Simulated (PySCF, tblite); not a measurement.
## Complex of NaCl and cyanate

A gas-phase complex of NaCl and cyanate; charge -1, singlet. The structure comes from a short search (6 tight-binding starts) and was relaxed by PBE0-D3(BJ)/def2-SVPD; another way of binding may lie lower. Frequencies by PBE0-D3(BJ)/def2-SVPD show no clear imaginary mode.

Parts: 1 = NaCl ([Na][Cl]), atoms 1–2; 2 = cyanate ([N-]=C=O), atoms 3–5, charge -1.

Coordinates in Å:
```
Na1     0.828   -0.023    0.249
Cl2    -1.151   -0.419   -1.229
N3      2.559    0.317    1.548
C4      3.515    0.478    2.242
O5      4.481    0.640    2.944
```

Contacts between parts, classed by geometry: Na1···N3 2.190 Å (ion contact).

Interaction energies are complex less parts, with the parts frozen as they stand in it; counterpoise-corrected, in kcal/mol (PySCF).

Q: How strongly do the parts interact, level by level?

A: 
```json
{"level": "wB97M-D3(BJ)/def2-TZVPD", "interaction": "-53.08", "superposition error removed": "-0.83"}
{"level": "PBE0-D3(BJ)/def2-TZVPD", "interaction": "-53.82", "superposition error removed": "-0.85"}
```

Q: What holds them together? Decompose the wB97M-D3(BJ)/def2-TZVPD energy: frozen parts, their antisymmetrised product, then relaxation.

A: electrostatic -63.8, Pauli repulsion +18.9, orbital relaxation -8.5, dispersion correction -0.6 kcal/mol, which sum to the value before the counterpoise correction; the Pauli term holds the exchange-correlation of the frozen density too. Of the attraction, 88 % is electrostatic, 12 % is orbital relaxation, 1 % is dispersion correction.

The parts were also relaxed and run alone, at the levels used for the complex: shieldings by PBE0/aug-pcSseg-2; core levels by delta-SCF with SCAN, aug-pcX-2 on the ionised atom and aug-pcseg-1 elsewhere, spin-free X2C (2p3/2 is the spin-free 2p value less a third of a first-order spin-orbit splitting).

Values alone: shielding of Na1 (ppm): 570.7; shielding of N3 (ppm): 171.5; Na1 1s core level (eV): 1080.28; Cl2 2p3/2 core level (eV): 202.64; N3 1s core level (eV): 397.46.

Q: How do these values change when the complex forms?

A: 
```csv
property,alone,in the complex,change
shielding of Na1 (ppm),570.7,543.9,-26.9
shielding of N3 (ppm),171.5,192.4,+21.0
Na1 1s core level (eV),1080.28,1074.18,-6.10
Cl2 2p3/2 core level (eV),202.64,199.35,-3.30
N3 1s core level (eV),397.46,399.40,+1.94
```

Timing (inputs of 5 atoms), on one thread of Arm Neoverse V2: PBE0/aug-pcSseg-2 NMR shielding in PySCF, 29 s. The hosts were shared with other jobs.
